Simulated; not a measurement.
Series: H-ended C [110] rods of face-fused adamantane cages. Isolated molecules, 0 K electronic values unless said otherwise. Each species was relaxed from one start; no search for lower structures was made at this level. Strings in code marks are SMILES. All members: neutral, multiplicity 1. Level: PBE0-D3(BJ)/def2-SVP // PBE-D3(BJ)/def2-SVP.

| species | n (atoms other than H) | 1/n | HOMO–LUMO gap (eV) |
|---|---|---|---|
| C54H60 rod of 12 cages | 54 | 0.0185 | 7.84 |
| C46H52 rod of 10 cages | 46 | 0.0217 | withheld |
| C38H44 rod of 8 cages | 38 | 0.0263 | 8.00 |
| C30H36 rod of 6 cages `C1C2CC3C4CC56CC78CC9CC%10C%11CC%12%13CC(C2)(C(C14)C5C%12C%107)C3C6C%13C8C%11C9` | 30 | 0.0333 | 8.12 |
| C22H28 rod of 4 cages `C1C2CC3C4CC56CC7CC8C9CC(C2)(C(C14)C85)C3C6C9C7` | 22 | 0.0455 | 8.31 |
| C18H24 rod of 3 cages `C1C2C3CC4CC2C2C5CC6CC(C15)C3C2(C4)C6` | 18 | 0.0556 | 8.44 |
| C14H20 rod of 2 cages `C1C2CC3C4CC5CC(C14)C(C2)C3C5` | 14 | 0.0714 | 8.70 |
| C10H16 rod of 1 cage `C1C2CC3CC1CC(C2)C3` | 10 | 0.1000 | 9.07 |

**Question.** Fit HOMO–LUMO gap = a + b·x to the 7 complete rows by least squares, with x = 1/n. Give a, b and the rms residual, and predict the withheld value.

**Answer.** Means of the 7 rows: x̄ = 0.050086, ȳ = 8.3543 eV. Σ(x − x̄)² = 0.0048423 and Σ(x − x̄)(y − ȳ) = 0.072372, so b = 14.946 and a = ȳ − b·x̄ = 7.606 eV. The rms residual is 0.025 eV. At x = 0.0217 the line gives 7.93 eV. The run for C46H52 rod of 10 cages gave 7.91 eV, so the line is off by 0.02 eV, within twice the rms residual.

Codes: unnamed code.
